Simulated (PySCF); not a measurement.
The scaffold acetyl-X carries different groups X. Gas-phase values, no solvent. One relaxed conformer stands for each flexible species; it need not be the lowest. Strings in code marks are SMILES.

The HOMO from two functionals at the same geometries (B3LYP-D3(BJ)/def2-TZVP), both in PySCF: PBE-D3(BJ)/def2-TZVP and TPSSh-D3(BJ)/def2-TZVP. 

```tsv
species	TPSSh-D3(BJ)/def2-TZVP (eV)
X = formyl	-6.63
X = silyl (`CC(=O)[SiH3]`)	-6.13
X = mercapto (`CC(=O)S` (O–C–S–H torsion 0°))	-6.89
X = methylthio (`CSC(=O)C` (C–S–C–O torsion 0°))	-6.68
X = vinyl (`C=CC(C)=O` (C–C–C–O torsion 0°))	-6.42
X = ethynyl (`C(#C)C(=O)C`)	-6.95
X = boryl	-6.79
X = isocyano (`[C-]#[N+]C(C)=O`)	-7.94
X = siloxy	-7.33
X = thioformyl (`C(C(=O)C)=S` (O–C–C–S torsion 180°))	-6.31
```

Q: What does PBE-D3(BJ)/def2-TZVP give for each?

A: 
- X = formyl: -5.90
- X = silyl (`CC(=O)[SiH3]`): -5.50
- X = mercapto (`CC(=O)S` (O–C–S–H torsion 0°)): -6.23
- X = methylthio (`CSC(=O)C` (C–S–C–O torsion 0°)): -6.12
- X = vinyl (`C=CC(C)=O` (C–C–C–O torsion 0°)): -5.71
- X = ethynyl (`C(#C)C(=O)C`): -6.18
- X = boryl: -6.21
- X = isocyano (`[C-]#[N+]C(C)=O`): -7.17
- X = siloxy: -6.58
- X = thioformyl (`C(C(=O)C)=S` (O–C–C–S torsion 180°)): -5.68
Over these rows, drawn at random from the members with no instability flagged (it was tested for open shells, ions and some series alone), PBE minus TPSSh-D3(BJ): mean +0.68 eV, from +0.56 eV to +0.77 eV.
